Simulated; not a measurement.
Input (r2SCAN/def2-TZVPD):

Input:
```yaml
crystal:
  periodic: [false, false, false]
  atoms:
    - {symbol: Si, position_ang: [-0.00000000, -0.00000000, -1.18991524]}
    - {symbol: C, position_ang: [0.00000000, 0.00000000, 0.65490404]}
    - {symbol: N, position_ang: [0.00000000, 0.00000000, 1.81848417]}
basis:
  gaussian:
    orbitals: def2-TZVPD
hamiltonian:
  xc: {name: r2SCAN}
magnetization: {spin_polarized: true, initial_magnetization: 1}
output: {forces: true}
```

Output:

```
Functional definition: r2SCAN
integrals: 0.03 GiB planned
628 factors; their error is unknown
mean field: 0.39 GiB planned
mean field evaluation 1: about -10390.2707 eV, gradient 4.3e1 eV
mean field evaluation 2: about -10238.4793 eV, gradient 1.3e2 eV
mean field evaluation 4: about -10396.4496 eV, gradient 3.1e1 eV
mean field evaluation 8: about -10400.5304 eV, gradient 6.5e-2 eV
mean field evaluation 16: about -10400.5296 eV, gradient 7.7e-4 eV
mean field evaluation 32: about -10400.3079 eV, gradient 1.5e0 eV
mean field -10400.52964567 eV, -382.2124147463 hartree, gradient 3.0e-5 eV, S^2 0.764637; 2 other end points of the search recorded, 0 dependent functions left out
the calculation of the forces begins
reference -10400.52965796 eV, -382.2124151978 hartree; 14, 13 occupied and 103, 104 virtual orbitals, 628 factors
Total energy: -10400.52965796 eV, -382.2124151978 hartree
Atom 0 at    -0.000000    -0.000000    -1.189915 Å, force    -0.000000     0.000000     0.175716 eV/Å
Atom 1 at     0.000000     0.000000     0.654904 Å, force     0.000000    -0.000000    -0.704400 eV/Å
Atom 2 at     0.000000     0.000000     1.818484 Å, force    -0.000000     0.000000     0.528684 eV/Å
Dipole moment:    -0.000000    -0.000000    -0.616327 e Å
```

It need not be the lowest isomer of its formula.
